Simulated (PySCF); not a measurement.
2,2-difluorooxete (C3H2F2O), SMILES C1=CC(F)(F)O1. Atoms are numbered in the order given.

```xyz
8

F     -1.1380     0.0227     1.0767
C     -0.3531     0.0635     0.0000
F     -1.1380     0.0227    -1.0767
C      0.8160     1.0304     0.0000
C      1.5813    -0.0672     0.0000
O      0.5816    -1.0402     0.0000
H      0.9330     2.1090     0.0000
H      2.6329    -0.3556     0.0000
```
Charge 0, spin multiplicity 1.

Geometry optimised at B3LYP-D3(BJ)/def2-SVP.

The numbers are results of SMD-B3LYP/def2-SVP (PySCF), not measurements.

Solvation free energies are E(SMD) − E(gas) at the gas-phase geometry, for 1 M in both phases. In vacuum the dipole moment is 2.57 D.

Q: Estimate the solvation free energies in water, N,N-dimethylformamide, acetonitrile. (Estimate from the structure and the level; the computed values follow.)

A: 
```csv
solvent,ΔG(solv) (kcal/mol),its non-electrostatic (CDS) part,dipole (D)
water,-1.6,3.7,3.25
"N,N-dimethylformamide",-3.5,0.6,3.16
acetonitrile,-3.7,0.5,3.16
```
